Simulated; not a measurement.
Isoelectronic series with 4 electrons, each ion in its NIST ground configuration. Method: scalar-relativistic Kohn-Sham, PBE, spin-polarised, spherical densities, point nucleus; computed with a radial shooting solver on a logarithmic mesh with Libxc functionals. Total energies (hartree) and mean radii <r> (bohr):

ion    configuration  E (hartree)       2s       1s
Er64+       [He] 2s2   -6090.6989  0.08256  0.02029
Lu67+       [He] 2s2   -6693.3926  0.07828  0.01924
W70+        [He] 2s2   -7332.5770  0.07432  0.01827
Ir73+       [He] 2s2   -8010.1140  0.07063  0.01737
Hg76+       [He] 2s2   -8728.1133  0.06719  0.01652
Bi79+       [He] 2s2   -9488.9770  0.06396  0.01573
Rn82+       [He] 2s2  -10295.4556  0.06091  0.01498
Ac85+       [He] 2s2  -11150.7193  0.05804  0.01426
U88+        [He] 2s2  -12058.4485  0.05531  0.01359
Am91+       [He] 2s2  -13022.9540  0.05272  0.01294
Cf94+       [He] 2s2  -14049.3337  0.05023  0.01232
Md97+       [He] 2s2  -15143.6866  0.04785  0.01173

Timing: 12 timed runs behind this needed 0.05 s of wall time each, on one thread (processor not recorded).
